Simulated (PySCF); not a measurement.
**Es (einsteinium, neutral) across methods**

[Rn] 5f10 6d1 7s2, one real determinant (an excited configuration). Calculation: PySCF 2.14, in cc-pVDZ-X2C (9s8p6d4f1g, 100 functions); the spin-free X2C one-electron Hamiltonian (Gaussian nucleus).

```json
{"method": "PBE0", "E (hartree)": "-33828.17", "mean ε 7s α (eV)": "-5.440", "mean ε 7s β (eV)": "-4.899", "mean ε 6d α (eV)": "-3.144", "Σ⟨r²⟩ (bohr²)": "92.64", "⟨S²⟩": "8.783"}
{"method": "LDA", "E (hartree)": "-33809.74", "mean ε 7s α (eV)": "-5.087", "mean ε 7s β (eV)": "-4.581", "mean ε 6d α (eV)": "-2.283", "Σ⟨r²⟩ (bohr²)": "91.95", "⟨S²⟩": "8.762"}
{"method": "PBE", "E (hartree)": "-33829.32", "mean ε 7s α (eV)": "-4.888", "mean ε 7s β (eV)": "-4.362", "mean ε 6d α (eV)": "-2.277", "Σ⟨r²⟩ (bohr²)": "92.64", "⟨S²⟩": "8.779"}
{"method": "r2SCAN", "E (hartree)": "-33827.93", "mean ε 7s α (eV)": "-4.925", "mean ε 7s β (eV)": "-4.396", "mean ε 6d α (eV)": "-2.677", "Σ⟨r²⟩ (bohr²)": "92.79", "⟨S²⟩": "8.854"}
{"method": "UHF", "E (hartree)": "-33818.47291", "mean ε 7s α (eV)": "-6.471", "mean ε 7s β (eV)": "-5.708", "mean ε 6d α (eV)": "-5.361", "Σ⟨r²⟩ (bohr²)": "95.13", "⟨S²⟩": "8.828"}
```

⟨L²⟩ = 40.10 against 72 for a pure L term, so this real determinant mixes terms. Spin-orbit coupling, absent here, splits the open shell strongly.
